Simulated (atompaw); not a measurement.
## Eu PAW (atompaw): all-electron and pseudo phase curves

```json
{
  "Element": "europium",
  "Generator": "atompaw 4.2.0.5",
  "Type": "PAW",
  "Functional": "PBEsol",
  "Relativity": "scalar-relativistic",
  "Frozen core": "[Kr] 4d10",
  "Valence charge": "17",
  "Reference configuration": "4f6 5s2 5p6 5d1 6s2 6p0",
  "Partial waves": "5s (bound): rc 2.55 bohr; 6s (bound): rc 1.95 bohr; 5p (bound): rc 1.85 bohr; 6p (bound, empty): rc 2.85 bohr; 5d (bound): rc 2.80 bohr; 5d channel at 0.2 Ry: rc 2.80 bohr; 4f (bound): rc 1.10 bohr; 4f channel at -0.25 Ry: rc 1.10 bohr",
  "Local potential": "bessel scheme, radius 2.05 bohr",
  "Core correction": "smooth core density matched at 2.30 bohr",
  "Augmentation charge": "besselshape compensation charge, radius 2.20 bohr; PAW radius 2.85 bohr; waves and projectors: custom polynom vanderbiltortho"
}
```

The phase is arctan(r·u′/u) with u = r·R(r), unwrapped; energies in Ry, scanned from -6 to 5 Ry. A pole is an energy at which the radial function vanishes at the test radius. The pseudo phase is shifted by a multiple of π to meet the all-electron one at the reference energy, and phase errors are pseudo minus all-electron; the curves can meet again beyond the range given. Levels narrower than the energy grid can be missing from the lists of poles.

```tsv
channel	radius (bohr)	reference energy (Ry)	poles, all-electron	poles, pseudo	unbroken range about the reference energy with phases within 0.05 rad	phase error 1 Ry above the reference energy (rad)
s	2.85	-0.30	-3.48, 2.77	-3.48, 2.75	the whole range	-0.001
p	2.85	-0.10	-1.77, 4.14	-1.77, 3.94	the whole range	-0.007
d	2.85	-0.20	0.63	0.63	below 2.6	+0.000
f	2.85	-0.62	-0.58, 3.50	-0.58, 3.56	the whole range	+0.000
```

Phases in the p channel:

```
E (Ry)  all-electron  pseudo
 -6.00         1.416   1.416
 -5.52         1.408   1.408
 -5.04         1.398   1.398
 -4.56         1.386   1.385
 -4.08         1.370   1.370
 -3.60         1.348   1.348
 -3.12         1.313   1.313
 -2.64         1.234   1.234
 -2.16         0.498   0.498
 -1.68        -1.627  -1.627
 -1.20        -1.756  -1.757
 -0.72        -1.833  -1.833
 -0.24        -1.924  -1.924
  0.24        -2.079  -2.079
  0.72        -2.444  -2.447
  1.20        -3.398  -3.415
  1.68        -4.160  -4.174
  2.16        -4.430  -4.441
  2.64        -4.552  -4.563
  3.12        -4.623  -4.634
  3.60        -4.671  -4.684
  4.08        -4.708  -4.724
  4.56        -4.740  -4.760
```

Timing: the atompaw run behind this needed 23 s on one thread (processor not recorded).
